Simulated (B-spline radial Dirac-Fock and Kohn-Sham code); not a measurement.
**Binding energies of Np³⁷⁺ at several levels of theory**

System: neptunium as Np³⁷⁺, [Kr] 4d10 4f10.

The density-functional columns are spherical, spin-unpolarised Dirac-Kohn-Sham results without Breit or QED terms: −ε is minus the orbital energy of the initial state and ΔSCF the difference of two total energies. The reference in the last column comes from Dirac-Fock (average of configuration) total-energy differences with a finite nucleus, the Breit interaction including its frequency dependence, and self-energy and vacuum-polarisation corrections. All numbers are from a radial atomic solver, in eV; a selection of levels is shown. The Kohn-Sham columns are given as differences from the reference. For the 1s level of heavy atoms much of the gap between ΔSCF and the reference is the Breit and QED part, -764.2 eV here; for other levels the error of the functional can be larger.

```tsv
level	LDA −ε − DF	LDA ΔSCF − DF	Dirac-Fock
K (1s)	-43.5	+762.5	120028.3
L1 (2s)	-204.0	-31.8	23778.8
L2 (2p1/2)	-128.7	+91.3	22950.1
L3 (2p3/2)	-172.4	+1.8	18955.8
M1 (3s)	-131.6	-66.6	7062.5
M2 (3p1/2)	-106.5	-37.1	6689.6
M3 (3p3/2)	-107.9	-46.4	5752.3
M4 (3d3/2)	-83.7	-12.5	5170.2
M5 (3d5/2)	-86.8	-18.2	4983.3
N1 (4s)	-73.7	-38.6	2736.1
N2 (4p1/2)	-62.5	-27.1	2566.3
N3 (4p3/2)	-61.9	-29.2	2302.2
N4 (4d3/2)	-45.4	-12.2	2031.9
N5 (4d5/2)	-45.7	-13.2	1981.8
N6,7 (4f)	-33.3	+1.1	1633.9
```

Values without a named source are computed, but for edge energies of neutral atoms, which are taken from tables.
